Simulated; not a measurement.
Family: H-ended zinc-blende III-V and SiC nanodots of 14 atoms. Gas-phase values, no solvent. Each species was relaxed from one start; no search for lower structures was made at this level. In the def2 sets, heavy atoms carry core potentials.

These are PBE-D3(BJ)/def2-SVP values and carry that method's errors. All candidates: neutral, multiplicity 1.

The vertical ionisation energy (Delta-SCF) comes out as 7.36 eV and the HOMO–LUMO gap comes out as 3.69 eV. The dipole moment is 13.34 D.

### Question
Name which member has these values.
A. Ga7Sb7H20 nanodot
B. Al7As7H20 nanodot
C. B7N7H20 nanodot
D. Al7N7H20 nanodot

### Answer
C, B7N7H20 nanodot. The others give Ga7Sb7H20 nanodot: 7.49 eV, 3.29 eV, 9.10 D; Al7N7H20 nanodot: 7.64 eV, 4.84 eV, 7.68 D; Al7As7H20 nanodot: 7.66 eV, 3.81 eV, 5.82 D
